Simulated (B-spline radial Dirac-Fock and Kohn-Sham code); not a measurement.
Levels of muonic ²⁸²Rg

Nucleus: ²⁸²Rg, Gaussian distribution, rms radius 6.0522 fm (empirical formula).

These are calculated numbers from a radial B-spline solver; the model is the Dirac equation of a negative muon with reduced mass in the field of a spherical finite nucleus, with the Uehling potential to all orders; nuclear polarisation, deformation, hyperfine structure, self-energy, higher-order vacuum polarisation, relativistic recoil and electron screening are left out. For strongly deformed nuclei the low levels mix with nuclear rotations, which this model lacks.

```
level  binding (keV)  point nucleus, no QED (keV)  vacuum polarisation (keV)  ⟨r⟩ (fm)
1s1/2          16010                        43680                     99.214       7.1
2s1/2           6067                        11550                     35.029      19.3
2p1/2           8341                        11550                     56.876      12.2
2p3/2           7980                         9050                     52.424      12.9
3s1/2           3075                         4827                     14.733      38.5
3p1/2           3797                         4827                     20.604      29.2
3p3/2           3702                         4081                     19.574      30.0
3d3/2           4046                         4081                     23.401      22.6
3d5/2           3917                         3923                     21.367      23.7
```

Question: By how much does the finite nuclear size lower the 1s binding energy?

Answer: By 27770 keV, 63.57 % of the point-nucleus value (point value plus vacuum polarisation less the binding energy). The 1s orbit has ⟨r⟩ = 7.1 fm.
